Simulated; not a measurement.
Bk5+, 92 electrons, occupied as [Rn] 5f6 (the NIST ground configuration).

Method: Dirac Kohn-Sham, PBE, spin-unpolarised, spherical densities, point nucleus; open shells fill j = l - 1/2 first; computed with a radial shooting solver on a logarithmic mesh with Libxc functionals.

Energy parts (eV):
total: -876867.32
kinetic: 1112194.11
electron-nucleus: -2293216.84
Hartree: 318492.30
exchange-correlation: -14336.90

Orbitals (lengths in bohr, moments of r in powers of bohr; <r^-3> diverges for s and p1/2; r(90%) holds 90 % of the orbital's charge):
orbital  occ.  eigenvalue (eV)      <r>  <r^-3>   <1/r>  r(90%)
1s1/2       2        -132073.7  0.01257       -   136.2  0.0234
2s1/2       2        -25224.27  0.05193       -   34.81  0.0826
2p1/2       2        -24353.51  0.04175       -   34.64  0.0712
2p3/2       4        -19351.15  0.05271   42900   24.24  0.0857
3s1/2       2        -6521.600   0.1356       -   12.56   0.201
3p1/2       2        -6128.071   0.1270       -   12.44   0.193
3p3/2       4        -4959.272   0.1467   10890   9.677   0.220
3d3/2       4        -4354.082   0.1261    1949   9.581   0.196
3d5/2       6        -4124.808   0.1317    1451   9.058   0.203
4s1/2       2        -1759.545   0.2933       -   5.386   0.420
4p1/2       2        -1579.943   0.2909       -   5.265   0.422
4p3/2       4        -1267.044   0.3287    2961   4.319   0.474
4d3/2       4        -986.8190   0.3234   503.0   4.144   0.478
4d5/2       6        -930.4726   0.3344   363.9   3.960   0.494
4f5/2       6        -561.4904   0.3189   92.84   3.713   0.491
4f7/2       8        -546.1555   0.3242   86.26   3.644   0.499
5s1/2       2        -448.6871   0.6007       -   2.428   0.847
5p1/2       2        -376.2528   0.6209       -   2.314   0.882
5p3/2       4        -297.2255   0.7000   745.4   1.958   0.994
5d3/2       4        -191.7782   0.7683   108.1   1.744    1.11
5d5/2       6        -179.8933   0.7949   77.03   1.673    1.15
5f5/2       6         -64.8021    1.067   11.29   1.223    1.65
5f7/2       0         -63.0170    1.089   10.30   1.196    1.69
6s1/2       2        -112.8159    1.280       -   1.054    1.80
6p1/2       2         -90.0806    1.396       -  0.9543    1.98
6p3/2       4         -75.1657    1.590   137.5  0.8151    2.26

The highest occupied level is 5f5/2 at -64.802 eV. For comparison, the ionisation energy in NIST's Atomic Spectra Database is 70 eV (theoretical). In exact Kohn-Sham theory the highest level is minus the ionisation energy, but local and semilocal functionals leave it too shallow, through self-interaction and a potential that decays too fast; potentials with the right tail come closer. Summed over all electrons, <r^2> = 42.40 bohr^2, which gives a Langevin (diamagnetic) susceptibility term of -33.6 x 10^-6 cm^3/mol. The density falls to 0.001 e/bohr^3 at r = 3.14 bohr.

Beside tabulated values, note that spin-unpolarised runs miss the spin-polarisation part of the exchange energy of open shells.

Time and hardware: the calculation behind this needed 0.23 s on one thread (processor not recorded).
